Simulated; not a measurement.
The structure below was handed to an optimiser as a first guess. GeF4 (intended: SMILES [F][Ge]([F])([F])[F]), positions of Ge2 and F5 exchanged.

```xyz
5

F      1.2859    -1.0674    -0.0615
Ge    -0.8773    -0.2757     1.3985
F      0.5755     1.5710    -0.0026
F     -0.9847    -0.2270    -1.3345
F      0.0006    -0.0010     0.0000
```
Charge 0, spin multiplicity 1.

Question: Describe the outcome of relaxing it with PBE/def2-TZVP, restricted.

Answer: After 17 energy evaluations the energy has fallen by 1521.6 kJ/mol and the intended bonds are there. Against the start: Newly counted as bonds: F1–Ge2 (2.73 → 1.72 Å), Ge2–F3 (2.74 → 1.72 Å), Ge2–F4 (2.74 → 1.72 Å). The end point (Td): minimum.

Final geometry:
Bond lengths (Å): F1–Ge2 1.717, Ge2–F3 1.717, Ge2–F4 1.717, Ge2–F5 1.717; angles (°): F1–Ge2–F3 109.5, F1–Ge2–F4 109.5, F1–Ge2–F5 109.5, F3–Ge2–F4 109.5, F3–Ge2–F5 109.5, F4–Ge2–F5 109.5.

Bonds are judged by distance (1.2 times the sum of covalent radii, 1.32 for bridging hydrogen, 1.5 where pieces are held stiffly; atoms across a flat four-ring of two O, N, S or halogen bridges, and doubly bridged s-block atoms, are not joined).
